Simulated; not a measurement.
The numbers below are computed, except where a source is named.
Problem. The mean radii <r> (bohr) of the occupied orbitals of an atom or ion are listed with their occupations. Code: a radial shooting solver on a logarithmic mesh with Libxc functionals. Model: scalar-relativistic Kohn-Sham, BLYP, spin-polarised, spherical densities, finite nucleus; Fermi nuclear charge, rms radius of each element as measured or else 0.836 A^(1/3) + 0.57 fm.

orbital  occ.      <r>
1s up       1  0.01410
1s down     1  0.01409
2s up       1  0.05858
2s down     1  0.05857
2p up       3  0.05404
2p down     3  0.05404
3s up       1   0.1420
3s down     1   0.1420
3p up       1   0.1424

Name the element and its charge. Open shells, if any, are filled with parallel spins first.

Solution. Z = 90, thorium, charge +77: Th77+ in [Ne] 3s2 3p1. The 1s radius gives Z: for a bare nucleus <r> = (2 gamma + 1)/(2Z) with gamma = sqrt(1 - (Z/c)^2), 0.01393 bohr for Z = 90, and screening makes it slightly larger (0.01410 here). The occupations add up to 13, and the charge is Z minus that.

Run time: the run behind this needed 0.15 s on one thread (processor not recorded).
